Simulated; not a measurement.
Input (B3LYP-D3(BJ)/def2-TZVP):

Input:
```yaml
crystal:
  periodic: [false, false, false]
  atoms:
    - {symbol: Au, position_ang: [0.02992551, 0.02070032, -1.61101058]}
    - {symbol: C, position_ang: [0.00545918, 0.01095477, 0.25196327]}
    - {symbol: O, position_ang: [-0.00917505, 0.00465526, 1.35882127]}
basis:
  gaussian:
    orbitals: def2-TZVP
hamiltonian:
  xc: b3lyp
  dispersion: d3bj
total_charge: 1
relax: {f_tol: 0.002, max_steps: 150}
```

Output:

```
Functional definition: B3LYP
integrals: 0.03 GiB planned
721 factors; their error is unknown
mean field: 0.28 GiB planned
mean field evaluation 1: about -6763.6009 eV, gradient 7.1e1 eV
mean field evaluation 2: about -6744.2137 eV, gradient 1.2e2 eV
mean field evaluation 4: about -6771.4822 eV, gradient 6.2e0 eV
mean field evaluation 8: about -6771.5381 eV, gradient 2.4e-2 eV
mean field evaluation 16: about -6771.5777 eV, gradient 6.1e-5 eV
mean field -6771.57773474 eV, -248.8508918116 hartree, gradient 6.1e-5 eV, S^2 0.000000; 0 other end points of the search recorded, 0 dependent functions left out
the calculation of the forces begins
reference -6771.57791863 eV, -248.8508985692 hartree; 16, 16 occupied and 86, 86 virtual orbitals, 721 factors
relax step   1: F+E_penalty+E_count = -6771.67534491 eV  Δ(F+E_penalty+E_count) = +0.000e0 eV  max|allowed force component| = 1.579e0 eV/Å  Δτ_max = 0.0000 Å  (31 SCF iters, accepted)
these checks for a lower state are left out or cut short: starts, cluster_reference, orbital_swaps, neighbouring_geometries, increment
integrals: 0.03 GiB planned
721 factors; their error is unknown
mean field: 0.28 GiB planned
mean field -6771.63393698 eV, -248.8529572058 hartree, gradient 4.9e-6 eV, S^2 0.000000; 0 other end points of the search recorded, 0 dependent functions left out
the calculation of the forces begins
reference -6771.63412092 eV, -248.8529639652 hartree; 16, 16 occupied and 86, 86 virtual orbitals, 721 factors
relax step   2: F+E_penalty+E_count = -6771.73084346 eV  Δ(F+E_penalty+E_count) = -5.550e-2 eV  max|allowed force component| = 8.286e-1 eV/Å  Δτ_max = 0.0336 Å  (36 SCF iters, accepted)
these checks for a lower state are left out or cut short: starts, cluster_reference, orbital_swaps, neighbouring_geometries, increment
integrals: 0.03 GiB planned
721 factors; their error is unknown
mean field: 0.28 GiB planned
mean field evaluation 32: about -6771.6478 eV, gradient 1.4e-5 eV
mean field -6771.64780255 eV, -248.8534667561 hartree, gradient 1.4e-5 eV, S^2 0.000000; 0 other end points of the search recorded, 0 dependent functions left out
the calculation of the forces begins
reference -6771.64798641 eV, -248.8534735125 hartree; 16, 16 occupied and 86, 86 virtual orbitals, 721 factors
relax step   3: F+E_penalty+E_count = -6771.74423610 eV  Δ(F+E_penalty+E_count) = -1.339e-2 eV  max|allowed force component| = 1.676e-1 eV/Å  Δτ_max = 0.0234 Å  (35 SCF iters, accepted)
these checks for a lower state are left out or cut short: starts, cluster_reference, orbital_swaps, neighbouring_geometries, increment
integrals: 0.03 GiB planned
721 factors; their error is unknown
mean field: 0.28 GiB planned
mean field -6771.64826975 eV, -248.8534839251 hartree, gradient 1.3e-5 eV, S^2 0.000000; 0 other end points of the search recorded, 0 dependent functions left out
the calculation of the forces begins
reference -6771.64845358 eV, -248.8534906807 hartree; 16, 16 occupied and 86, 86 virtual orbitals, 721 factors
relax step   4: F+E_penalty+E_count = -6771.74461428 eV  Δ(F+E_penalty+E_count) = -3.782e-4 eV  max|allowed force component| = 5.859e-3 eV/Å  Δτ_max = 0.0044 Å  (35 SCF iters, accepted)
these checks for a lower state are left out or cut short: starts, cluster_reference, orbital_swaps, neighbouring_geometries, increment
integrals: 0.03 GiB planned
721 factors; their error is unknown
mean field: 0.28 GiB planned
mean field -6771.64827542 eV, -248.8534841338 hartree, gradient 1.2e-5 eV, S^2 0.000000; 0 other end points of the search recorded, 0 dependent functions left out
the calculation of the forces begins
reference -6771.64845925 eV, -248.8534908894 hartree; 16, 16 occupied and 86, 86 virtual orbitals, 721 factors
relax step   5: F+E_penalty+E_count = -6771.74461515 eV  Δ(F+E_penalty+E_count) = -8.734e-7 eV  max|allowed force component| = 3.107e-4 eV/Å  Δτ_max = 0.0002 Å  (35 SCF iters, accepted)
integrals: 0.03 GiB planned
721 factors; their error is unknown
mean field: 0.28 GiB planned
mean field evaluation 64: about -6771.6483 eV, gradient 3.3e-4 eV
mean field -6771.64827542 eV, -248.8534841338 hartree, gradient 2.1e-5 eV, S^2 0.000000; 1 other end points of the search recorded, 0 dependent functions left out
the calculation of the forces begins
reference -6771.64845925 eV, -248.8534908894 hartree; 16, 16 occupied and 86, 86 virtual orbitals, 721 factors
Total energy: -6771.74479898 eV, -248.8570313090 hartree
Atom 0 at     0.030747     0.021082    -1.672665 Å, force     0.000022     0.000113    -0.000038 eV/Å
Atom 1 at     0.005079     0.010666     0.278760 Å, force    -0.000059    -0.000311    -0.000050 eV/Å
Atom 2 at    -0.009616     0.004562     1.393679 Å, force     0.000037     0.000197     0.000088 eV/Å
Dipole moment:    -0.000005     0.000005     0.000449 e Å
```
